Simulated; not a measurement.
Method: the program with r2SCAN/cc-pVTZ // PBE0-D3(BJ)/def2-TZVP.

Input:
```yaml
crystal:
  periodic: [false, false, false]
  atoms:
    - { symbol: Al, position_ang: [2.355834, 0.473566, 0.04347] }
    - { symbol: Si, position_ang: [0.448299, -0.964915, -0.020624] }
    - { symbol: Si, position_ang: [-1.808753, -0.430707, -0.246415] }
    - { symbol: H, position_ang: [3.792446, -0.173303, 0.205217] }
    - { symbol: H, position_ang: [2.143027, 2.042129, -0.077187] }
    - { symbol: H, position_ang: [-2.55431, -0.803551, 0.986327] }
    - { symbol: H, position_ang: [-1.975655, 1.029984, -0.48418] }
    - { symbol: H, position_ang: [-2.400891, -1.173203, -1.391792] }
basis:
  gaussian: { orbitals: cc-pVTZ }
hamiltonian:
  xc: r2scan
magnetization:
  spin_polarized: true
  initial_magnetization: 2
```

Output:

```
WARN dft: RAYON_NUM_THREADS=2 ignored (pool sized by the plan → 2); use --threads N
Functional definition: r2SCAN
1123 factors; their error is unknown
mean field evaluation 1: about -22428.5901 eV, gradient 1.2e1 eV
mean field evaluation 2: about -22429.2155 eV, gradient 8.7e0 eV
mean field evaluation 4: about -22429.8899 eV, gradient 3.8e-1 eV
mean field evaluation 8: about -22429.8415 eV, gradient 1.2e-1 eV
mean field evaluation 16: about -22429.8415 eV, gradient 4.4e-5 eV
mean field -22429.84154734 eV, -824.2814733720 hartree, gradient 4.5e-5 eV, S^2 2.012839; 0 other end points of the search recorded, 0 dependent functions left out
reference -22429.84156652 eV, -824.2814740768 hartree; 24, 22 occupied and 148, 150 virtual orbitals, 1123 factors
Total energy: -22429.84156652 eV, -824.2814740768 hartree
```
